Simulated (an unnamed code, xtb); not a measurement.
**Isomers of C2H10GeSn in order of energy**

9 gas-phase structures of C2H10GeSn, found in a search over its isomers (lower ones may exist). Each was relaxed with GFN2-xTB; where two conformers were screened, the lower at r2SCAN-D4/def2-SVP is listed:

A. `[CH3][GeH2][CH2][SnH3]`, a singlet
B. `[GeH3][CH2][CH2][SnH3]`, a singlet
C. `[CH3][SnH]([CH3])[GeH3]`, a singlet
D. `C[C@H]([GeH3])[SnH3]`, a singlet
E. `C[CH2][GeH2][SnH3]`, a singlet
F. `[CH3][GeH]([CH3])[SnH3]`, a singlet
G. `C[CH2][SnH2][GeH3]`, a singlet
H. `[CH3][SnH2][CH2][GeH3]`, a singlet
I. `[CH3][GeH2][SnH2][CH3]`, a singlet

**Question.** Make a reasoned guess at their ranking by r2SCAN-D4/def2-SVP single-point energy.

**Answer.** Calculated order at r2SCAN-D4/def2-SVP: F (0.000), I (0.072), C (0.133), E (0.326), G (0.412), A (0.699), H (0.769), D (1.114), B (1.153) eV. Less than 1 kcal/mol parts D and B, so the order within that pair means little.

Energies above the lowest of each column, in eV; the last columns are at BLYP-D3(BJ)/def2-SVP geometries and were run for some of them only (a dash: not run or not comparable):

```json
{"structure": "F", "GFN2-xTB": "0.024", "HF/STO-3G": "0.189", "r2SCAN-D4/def2-SVP": "0.000", "BLYP-D3(BJ)/def2-SVP": "0.000", "CCSD(T)/def2-SVP + ΔMP2/def2-TZVPP": "0.000"}
{"structure": "I", "GFN2-xTB": "0.318", "HF/STO-3G": "0.094", "r2SCAN-D4/def2-SVP": "0.072", "BLYP-D3(BJ)/def2-SVP": "0.076", "CCSD(T)/def2-SVP + ΔMP2/def2-TZVPP": "0.072"}
{"structure": "C", "GFN2-xTB": "0.597", "HF/STO-3G": "0.000", "r2SCAN-D4/def2-SVP": "0.133", "BLYP-D3(BJ)/def2-SVP": "0.105", "CCSD(T)/def2-SVP + ΔMP2/def2-TZVPP": "0.089"}
{"structure": "E", "GFN2-xTB": "0.000", "HF/STO-3G": "0.521", "r2SCAN-D4/def2-SVP": "0.326", "BLYP-D3(BJ)/def2-SVP": "0.282", "CCSD(T)/def2-SVP + ΔMP2/def2-TZVPP": "0.396"}
{"structure": "G", "GFN2-xTB": "0.239", "HF/STO-3G": "0.462", "r2SCAN-D4/def2-SVP": "0.412", "BLYP-D3(BJ)/def2-SVP": "0.350", "CCSD(T)/def2-SVP + ΔMP2/def2-TZVPP": "–"}
{"structure": "A", "GFN2-xTB": "1.002", "HF/STO-3G": "0.797", "r2SCAN-D4/def2-SVP": "0.699", "BLYP-D3(BJ)/def2-SVP": "–", "CCSD(T)/def2-SVP + ΔMP2/def2-TZVPP": "–"}
{"structure": "H", "GFN2-xTB": "1.253", "HF/STO-3G": "0.749", "r2SCAN-D4/def2-SVP": "0.769", "BLYP-D3(BJ)/def2-SVP": "–", "CCSD(T)/def2-SVP + ΔMP2/def2-TZVPP": "–"}
{"structure": "D", "GFN2-xTB": "0.985", "HF/STO-3G": "1.325", "r2SCAN-D4/def2-SVP": "1.114", "BLYP-D3(BJ)/def2-SVP": "–", "CCSD(T)/def2-SVP + ΔMP2/def2-TZVPP": "–"}
{"structure": "B", "GFN2-xTB": "0.974", "HF/STO-3G": "1.286", "r2SCAN-D4/def2-SVP": "1.153", "BLYP-D3(BJ)/def2-SVP": "–", "CCSD(T)/def2-SVP + ΔMP2/def2-TZVPP": "–"}
```

CCSD(T)/def2-SVP + ΔMP2/def2-TZVPP puts F lowest of those it was run on; GFN2-xTB picks E, HF/STO-3G picks C. Flexible structures stand in one conformer each, not always the lowest. Frequencies (BLYP-D3(BJ)/def2-SVP) were run for C, E, F, I alone. The ΔMP2 step shifts differences by up to 0.161 eV, which makes them less sure. Atoms past krypton carry core potentials in the def2 sets, without spin–orbit terms. ΔMP2 is the change of the MP2 energy from the smaller to the larger basis.

Over these structures GFN2-xTB departs from r2SCAN-D4/def2-SVP by 0.262 eV on average once a common shift is removed. The r2SCAN-D4/def2-SVP energy: about 5.7 s on a shared host (unnamed code).

Hardware used for the timed runs behind this: 2 threads of Intel Xeon at 2.5 GHz (Skylake/Cascade Lake). The machines were shared, and the unnamed code was a development build.
